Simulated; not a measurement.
Reaction (cleavage of the In–B bond): `[InH2][BH]C1=CC1` + NH₃ → `[NH2][InH2]` + `BC1=CC1`

Isolated molecules relaxed with PBE0-D4/def2-TZVP; ΔE leaves out vibrations. CCSD(T)/CBS is the MP2 limit (def2-TZVPP, def2-QZVPP) plus CCSD(T) − MP2 in def2-TZVPP, frozen cores. This one scheme is used for every species. Functionals use def2-TZVPP. B3LYP here is the variant with VWN-RPA as its local correlation; programs differ in this. HSE06 is defined as in plane-wave codes. Elements past krypton have def2 core potentials. For In outer-core shells are correlated without core-valence functions, which leaves a few kJ/mol of doubt a bond. One conformer a species, not always the lowest.

```csv
level,ΔE (kJ/mol),difference from CCSD(T)/CBS
LDA (SPW92),-12.3,3.7
PBE-D4,-8.8,7.2
revPBE-D4,-7.3,8.7
BLYP-D4,-18.3,-2.3
r2SCAN-D4,-15.4,0.6
PBE0-D4,-7.7,8.3
B3LYP-D4,-17.1,-1.1
r2SCANh-D4,-14.3,1.7
r2SCAN0-D4,-12.8,3.2
HSE06-D4,-7.4,8.6
CAM-B3LYP-D4,-24.2,-8.2
ωB97X-V,-21.0,-5.0
ωB97M-V,-18.1,-2.1
B2PLYP,-21.6,-5.6
PBE-QIDH,-11.7,4.3
PBE,-12.5,3.5
revPBE,-12.4,3.6
BLYP,-25.3,-9.3
r2SCAN,-16.5,-0.5
B3LYP,-23.3,-7.3
r2SCANh,-15.5,0.5
r2SCAN0,-14.2,1.8
HSE06,-10.9,5.1
BHLYP,-24.8,-8.8
CAM-B3LYP,-28.2,-12.2
LC-ωPBE,-21.4,-5.4
RPA@PBE/def2-TZVPP,-15.6,0.4
HF/def2-SVP,-22.9,-6.9
CCSD/def2-SVP,-18.6,-2.6
CCSD(T)/def2-SVP,-17.5,-1.5
HF/def2-TZVPP,-30.6,-14.6
MP2/def2-TZVPP,-11.6,4.4
SCS-MP2/def2-TZVPP,-17.8,-1.8
CCSD/def2-TZVPP,-16.7,-0.7
HF/def2-QZVPP,-31.3,-15.3
MP2/def2-QZVPP,-12.5,3.5
SCS-MP2/def2-QZVPP,-18.6,-2.6
HF/CBS(def2),-31.4,-15.4
MP2/CBS(def2),-12.8,3.2
CCSD/CBS(def2),-17.9,-1.9
CCSD(T)/CBS,-16.0,0
```

Largest T1 diagnostic among the species: 0.016.

Leaving LDA and LC-ωPBE aside and taking each functional with its dispersion term where it has one, the values spread over 16.9 kJ/mol, from CAM-B3LYP-D4 to revPBE-D4. The D4 term adds +6.1 kJ/mol with B3LYP and +3.5 kJ/mol with PBE0; it sums over pairs of atoms, weighted by their polarisabilities, and B3LYP, whose exchange is more repulsive, gets the larger term. In def2-TZVPP, CCSD(T) changes the Hartree–Fock value by +15.8 kJ/mol (the triples alone add +1.9 kJ/mol) and MP2 changes it by +19.0 kJ/mol.

CCSD(T)/CBS has its own doubt, a few kJ/mol and more with outer-core shells, so smaller differences from it don't rank the levels.

Wall-clock times of runs on species here (4 to 11 atoms): revPBE-D4/def2-TZVPP single point (4 runs), 0.56 to 2.2 s each on 2 to 4 threads; PBE-D4/def2-TZVPP single point (4 runs), 1.1 to 2.7 s each on 2 to 4 threads; B3LYP-D4/def2-TZVPP single point (4 runs), 0.83 to 6 s each on 2 to 4 threads; r2SCAN-D4/def2-TZVPP single point (4 runs), 1.4 to 6 s each on 2 to 4 threads; CCSD(T)/def2-QZVPP single point, 10 s on 2 threads; PBE0-D4/def2-TZVP vibrational analysis (4 runs), 7.5 s to 3 min each on 2 to 4 threads. They ran on various AMD EPYC, Arm Neoverse and Intel Xeon processors (where recorded). Some hosts were shared with other jobs. The program was a development build.
